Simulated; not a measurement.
The numbers below are computed, except where a source is named.
The mean radii <r> (bohr) of the occupied orbitals of an atom or ion are listed with their occupations. Level of theory: Dirac Kohn-Sham, PBEsol, spin-unpolarised, spherical densities, point nucleus (a radial shooting solver on a logarithmic mesh with Libxc functionals).

orbital  occ.       <r>
1s1/2       2  0.009900
2s1/2       2   0.04071
2p1/2       2   0.03181
2p3/2       4   0.04509
3s1/2       2    0.1080
3p1/2       2    0.1002
3p3/2       4    0.1239
3d3/2       4    0.1056
3d5/2       6    0.1121
4s1/2       2    0.2320
4p1/2       2    0.2282
4p3/2       4    0.2716
4d3/2       4    0.2631
4d5/2       6    0.2746
4f5/2       6    0.2539
4f7/2       8    0.2593
5s1/2       2    0.4596
5p1/2       2    0.4686
5p3/2       4    0.5534
5d3/2       4    0.5853
5d5/2       6    0.6105
6s1/2       2    0.9331
6p1/2       2    0.9972
5f5/2       6    0.7062
5f7/2       6    0.7221
6p3/2       4     1.218
6d3/2       4     1.557
6d5/2       5     1.667
7s1/2       1     2.280
7p1/2       2     2.832
7p3/2       1     3.963

Name the element and its charge. Open shells, if any, fill j = l - 1/2 first.

Answer. Z = 111, roentgenium, charge 0: Rg in [Rn] 5f12 6d9 7s1 7p3. The 1s radius gives Z: for a bare nucleus <r> = (2 gamma + 1)/(2Z) with gamma = sqrt(1 - (Z/c)^2), 0.009788 bohr for Z = 111, and screening makes it slightly larger (0.009900 here). The occupations add up to 111, and the charge is Z minus that.

The run behind this took 0.27 s of wall time on one thread (processor not recorded).
